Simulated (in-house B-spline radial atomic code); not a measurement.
Inner levels of flerovium as electrons are removed. A shift is the extra binding of the orbital against the neutral atom ([Rn] 5f14 6d10 7s2 7p2). The density at the nucleus is averaged over the nuclear charge. Computed with an all-electron radial atomic-structure program (B-spline basis): Dirac-Hartree-Fock, average of the configuration, finite nuclei.

For ions that NIST doesn't list, the configuration is carried over from the isoelectronic series.

```
  ion      configuration  shift of 2p1/2 (eV)  shift of 1s1/2 (eV)  shift of 4s1/2 (eV)  radius of 2p1/2 (bohr)  radius of 1s1/2 (bohr)  radius of 4s1/2 (bohr)  Σ<r²> (bohr²)  change of density at nucleus (bohr⁻³)
Fl72+           [Kr] 4d6              4596.59              4616.02              3976.52                0.029958               0.0094845                 0.20925          1.068                               -71711.6
Fl73+           [Kr] 4d5              4739.37              4760.14              4079.03                0.029955               0.0094845                 0.20874         1.0013                               -64835.9
Fl74+           [Kr] 4d4                    ?                    ?                    ?                       ?                       ?                       ?              ?                                      ?
Fl75+           [Kr] 4d3              5028.58              5052.17              4285.82                0.029948               0.0094845                  0.2077        0.87124                               -50805.6
Fl76+           [Kr] 4d2                 5175              5200.08              4390.09                0.029945               0.0094846                 0.20718        0.80772                               -43650.7
Fl77+           [Kr] 4d1                    ?                    ?                    ?                       ?                       ?                       ?              ?                                      ?
Fl78+  [Ar] 3d10 4s2 4p6              5471.51              5499.68              4600.38                0.029938               0.0094846                 0.20615        0.68367                               -29063.7
Fl79+  [Ar] 3d10 4s2 4p5              5627.34              5670.56              4700.86                0.029933               0.0094842                 0.20561        0.62436                               -39710.3
Fl80+  [Ar] 3d10 4s2 4p4              5784.23              5842.72               4801.8                0.029926               0.0094838                 0.20508         0.5658                               -50544.6
```

(1) Fill in the row of Fl74+.

(2) Fill in the row of Fl77+.

Answers

(1) shift of 2p1/2 (eV): 4883.37; shift of 1s1/2 (eV): 4905.53; shift of 4s1/2 (eV): 4182.14; radius of 2p1/2 (bohr): 0.029951; radius of 1s1/2 (bohr): 0.0094845; radius of 4s1/2 (bohr): 0.20822; Σ<r²> (bohr²): 0.93577; change of density at nucleus (bohr⁻³): -57866.7.

(2) shift of 2p1/2 (eV): 5322.65; shift of 1s1/2 (eV): 5349.24; shift of 4s1/2 (eV): 4494.95; radius of 2p1/2 (bohr): 0.029941; radius of 1s1/2 (bohr): 0.0094846; radius of 4s1/2 (bohr): 0.20667; Σ<r²> (bohr²): 0.74521; change of density at nucleus (bohr⁻³): -36404.2.

Timing: 10 timed runs behind this took 0.51 to 2.2 s of wall time each (median 0.7 s), on one thread (processor not recorded).
